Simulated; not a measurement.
Th LXX, configuration [Ar] 3d3.

Calculated with a radial shooting solver on a logarithmic mesh with Libxc functionals: Dirac Kohn-Sham, PBE, spin-unpolarised, spherical densities, finite nucleus; open shells fill j = l - 1/2 first; Fermi nuclear charge, rms radius 5.7848 fm.

Energy parts (hartree):
total: -21241.9685
kinetic: 26614.9478
electron-nucleus: -49977.5295
Hartree: 2377.6922
exchange-correlation: -257.0789

Orbitals (lengths in bohr, moments of r in powers of bohr; <r^-3> diverges for s and p1/2; r(max) is where P^2 peaks):
| orbital | occ. | eigenvalue (hartree) | <r> | <r^-3> | r(max) | <r^2> | small-component weight |
|---|---|---|---|---|---|---|---|
| 1s1/2 | 2 | -4230.055 | 0.01410 | - | 0.008452 | 0.0002786 | 1.21e-01 |
| 2s1/2 | 2 | -941.4006 | 0.05813 | - | 0.05007 | 0.004068 | 2.87e-02 |
| 2p1/2 | 2 | -916.5431 | 0.04717 | - | 0.03591 | 0.002810 | 2.88e-02 |
| 2p3/2 | 4 | -788.8811 | 0.05693 | 33100 | 0.04450 | 0.003941 | 2.46e-02 |
| 3s1/2 | 2 | -361.0199 | 0.1451 | - | 0.1375 | 0.02419 | 1.08e-02 |
| 3p1/2 | 2 | -351.0246 | 0.1356 | - | 0.1270 | 0.02150 | 1.07e-02 |
| 3p3/2 | 4 | -318.1629 | 0.1509 | 9253 | 0.1426 | 0.02641 | 9.62e-03 |
| 3d3/2 | 3 | -304.1815 | 0.1289 | 1672 | 0.1085 | 0.01928 | 9.39e-03 |
| 3d5/2 | 0 | -297.0721 | 0.1335 | 1307 | 0.1127 | 0.02055 | 9.11e-03 |

The highest occupied level is 3d3/2 at -8277.2 eV. Summed over all electrons, <r^2> = 0.2849 bohr^2, which gives a Langevin (diamagnetic) susceptibility term of -0.226 x 10^-6 cm^3/mol. The electron density at the nucleus is 5.183e+06 e/bohr^3. For comparison, the ionisation energy in NIST's Atomic Spectra Database is 8350 eV (theoretical). In exact Kohn-Sham theory the highest level is minus the ionisation energy, but local and semilocal functionals leave it too shallow, through self-interaction and a potential that decays too fast; potentials with the right tail come closer. The density falls to 0.001 e/bohr^3 at r = 0.49 bohr.

Beside tabulated values, note that spin-unpolarised runs miss the spin-polarisation part of the exchange energy of open shells.

The run behind this took 0.07 s (wall time) on one thread (processor not recorded).
